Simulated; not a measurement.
Neutral hydrogen, configuration 1s1.

All-electron calculation, scalar-relativistic Kohn-Sham, LDA (Slater exchange, Perdew-Wang correlation), spin-polarised, spherical densities, point nucleus; open shells are filled with parallel spins first. Program: a radial shooting solver on a logarithmic mesh with Libxc functionals.

Energy parts (Ry):
total: -0.95743
kinetic: 0.93339
electron-nucleus: -1.93136
Hartree: 0.59679
exchange-correlation: -0.55626

Orbitals (lengths in bohr, moments of r in powers of bohr; <r^-3> diverges for s and p1/2; r(90%) holds 90 % of the orbital's charge):
| orbital | occ. | eigenvalue (Ry) | r(90%) | <r^2> | <r^-3> | <1/r> |
|---|---|---|---|---|---|---|
| 1s up | 1 | -0.53804 | 2.84 | 3.387 | - | 0.9657 |

The highest occupied level is 1s up at -7.320 eV. Spin moment in Bohr magnetons: 1.

Run time: the run behind this took 0.05 s of wall time on one thread of Arm Neoverse N1. The host was shared with other jobs, which can slow a run.
